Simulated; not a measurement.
Reactions of `BC=NBF`.

Program: an electronic-structure code. Geometries: PBE0-D4/def2-TZVP. ΔE: electronic, gas phase. CCSD(T)/CBS is the MP2 limit (def2-TZVPP, def2-QZVPP) plus CCSD(T) − MP2 in def2-TZVPP, frozen cores. This one scheme is used for every species, atoms too. Double bonds are as drawn, so ΔE can hold a change between cis and trans. Functionals use def2-TZVPP. B3LYP here is the variant with VWN-RPA as its local correlation; programs differ in this. No spin–orbit coupling; open shells (•) take unrestricted orbitals. Spin–orbit coupling would lower the free atoms: a little for B, C, F. Bonds to Br, Se are less sure, by a few kJ/mol each and by 10 to 20 or more in all where they break to atoms, as the def2 sets lack core-valence functions. Scalar relativity is left out up to krypton. One conformer a species, not always the lowest. Close contacts that the SMILES don't draw, and that count in the energies: N···B 1.97 Å in `B/C=N\BF`; Br···B 2.28 Å in `BC(C)Br`.

```
                                                     reaction  B2PLYP (eV)  B3LYP-D4 (eV)  ωB97X-V (eV)
                      `B/C=N\BF` + `CCO` → `OCBF` + `B/C=N/C`         1.08           1.06          1.02
                  `B/C=N\BF` + `B[Se]C` → `C[Se]BF` + `BC=NB`        -0.17          -0.23         -0.14
                      `B/C=N\BF` + `BOCF` → `FBOCF` + `BC=NB`        -0.46          -0.51         -0.42
                    `B/C=N\BF` + `CCBr` → `BC(C)Br` + `C=NBF`        -0.24          -0.28         -0.23
                  `B/C=N\BF` + `CCBCN` → `BCBCC` + `N/C=N/BF`        -1.30          -1.29         -1.30
`B/C=N\BF` + `F[SiH2]N[SiH3]` → `BN([SiH3])[SiH2]F` + `C=NBF`        -1.25          -1.29         -1.25
                          `B/C=N\BF` + H₂O → `O/C=N/BF` + BH₃        -0.05          -0.07         -0.10
                  `B/C=N\BF` + `CC(N)O` → `BNC(C)O` + `C=NBF`        -1.65          -1.68         -1.62
                        `B/C=N\BF` + `NCS` → `BSCN` + `C=NBF`        -1.15          -1.18         -1.14
                      `B/C=N\BF` → 2 B• + C• + F• + 4 H• + N•        37.26          37.67         37.44
```

(1) Give the CCSD(T)/CBS values in the same order. (An estimate is asked.)

Largest T1 diagnostic: 0.017, for `BC=NB`.

## Answers

(1) The program gave: 1.07, -0.11, -0.41, -0.26, -1.20, -1.23, 0.11, -1.59, -1.11, 37.13 eV.

Wall-clock times of runs on species here (3 to 15 atoms): PBE0-D4/def2-TZVPP single point (24 runs), 0.2 to 4.8 s each on 2 to 4 threads; CCSD(T)/def2-QZVPP single point (5 runs), 1.4 to 18 s each on 2 threads, plus one NVIDIA H100 GPU for 3 of the runs; PBE0-D4/def2-TZVP relaxation (24 runs), 0.8 to 71 s each on 2 to 4 threads, plus one NVIDIA H100 GPU for one of the runs; PBE0-D4/def2-TZVP vibrational analysis (18 runs), 0.8 s to 3.3 min each on 2 threads, plus one NVIDIA H100 GPU for one of the runs. They ran on various AMD EPYC, Arm Neoverse and Intel Xeon processors (where recorded). Some hosts and some GPUs were shared, so the times are rough. The program was a development build.
